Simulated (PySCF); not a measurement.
Members of one series of related molecules.

All values: PBE0/pcSseg-1 (PySCF) at GFN2-xTB geometries, gas phase, one conformer each.

(1) Rank by HOMO–LUMO gap, highest first.
A. `CC(=O)NC1[SiH2]C[SiH2]1`
B. `O=S(=O)(C1[SiH2]C[SiH2]1)C(F)(F)F`
C. `NC(=O)C1[SiH2]C[SiH2]1`
D. `O=C(C1[SiH2]C[SiH2]1)C(F)(F)F`
E. `CNC1[SiH2]C[SiH2]1`
F. `C=NC1[SiH2]C[SiH2]1`

(2) Rank by the lowest IAO charge on any atom, highest value first.
A. `NC(=O)C1[SiH2]C[SiH2]1`
B. `CC(=O)NC1[SiH2]C[SiH2]1`
C. `O=S(=O)(C1[SiH2]C[SiH2]1)C(F)(F)F`

(3) Rank by HOMO energy, highest first.
A. `C=NC1[SiH2]C[SiH2]1`
B. `O=C(C1[SiH2]C[SiH2]1)C(F)(F)F`
C. `NC(=O)C1[SiH2]C[SiH2]1`
D. `CNC1[SiH2]C[SiH2]1`
E. `O=S(=O)(C1[SiH2]C[SiH2]1)C(F)(F)F`

## Answers

(1) B (7.89 eV), A (7.26 eV), C (7.06 eV), F (6.84 eV), D (6.60 eV), E (6.08 eV).

(2) A (-0.832 e), B (-0.848 e), C (-0.898 e).

(3) D (-6.17 eV), A (-6.99 eV), C (-7.26 eV), B (-7.97 eV), E (-8.69 eV).

All values together:

```tsv
SMILES	formula	μ (D)	HOMO (eV)	LUMO (eV)	lowest IAO charge (e)	highest IAO charge (e)	lowest Hirshfeld charge (e)	highest Hirshfeld charge (e)
CNC1[SiH2]C[SiH2]1	C3H11NSi2	0.93	-6.17	-0.09	-0.826 (C)	+0.748 (Si)	-0.255 (C)	+0.338 (Si)
O=S(=O)(C1[SiH2]C[SiH2]1)C(F)(F)F	C3H7F3O2SSi2	4.11	-8.69	-0.80	-0.898 (C)	+1.974 (S)	-0.302 (O)	+0.468 (S)
O=C(C1[SiH2]C[SiH2]1)C(F)(F)F	C4H7F3OSi2	3.90	-7.97	-1.37	-0.832 (C)	+0.800 (Si)	-0.249 (C)	+0.372 (Si)
NC(=O)C1[SiH2]C[SiH2]1	C3H9NOSi2	3.08	-7.26	-0.20	-0.832 (C)	+0.785 (Si)	-0.302 (O)	+0.351 (Si)
CC(=O)NC1[SiH2]C[SiH2]1	C4H11NOSi2	3.66	-7.00	0.25	-0.848 (C)	+0.798 (Si)	-0.269 (C)	+0.320 (Si)
C=NC1[SiH2]C[SiH2]1	C3H9NSi2	1.06	-6.99	-0.15	-0.834 (C)	+0.770 (Si)	-0.256 (C)	+0.348 (Si)
```

Conformers: `[CH3:1][NH:2][CH:3]1[SiH2:4][CH2:5][SiH2:6]1` with C1–N2–C3–Si4 180°, N2–C3–Si4–C5 127°, C3–Si4–C5–Si6 -8°, Si4–C5–Si6–C3 8°, N2–C3–Si6–C5 -128°; `[O:1]=[S:2](=[O:3])([CH:4]1[SiH2:5][CH2:6][SiH2:7]1)[C:8]([F:9])([F:10])[F:11]` with O1–S2–C4–Si5 67°, S2–C4–Si5–C6 101°, C4–Si5–C6–Si7 7°, Si5–C6–Si7–C4 -7°, S2–C4–Si7–C6 -96°; `[O:1]=[C:2]([CH:3]1[SiH2:4][CH2:5][SiH2:6]1)[C:7]([F:8])([F:9])[F:10]` with O1–C2–C3–Si4 68°; `[NH2:1][C:2](=[O:3])[CH:4]1[SiH2:5][CH2:6][SiH2:7]1` with H–N1–C2–O3 178° and 2°, N1–C2–C4–Si5 -142°; `[CH3:1][C:2](=[O:3])[NH:4][CH:5]1[SiH2:6][CH2:7][SiH2:8]1` with C1–C2–N4–C5 -178°, C2–N4–C5–Si6 23°, N4–C5–Si6–C7 145°, C5–Si6–C7–Si8 -18°, Si6–C7–Si8–C5 18°, N4–C5–Si8–C7 -135°; `[CH2:1]=[N:2][CH:3]1[SiH2:4][CH2:5][SiH2:6]1` with C1–N2–C3–Si4 -130°.

Time and hardware: 6 timed runs behind this (PBE0/pcSseg-1 NMR shielding; inputs of 15 to 19 atoms) took 23 to 76 s of wall time each (median 37 s), on one thread of Arm Neoverse V1. The hosts were shared with other jobs, which can slow a run.
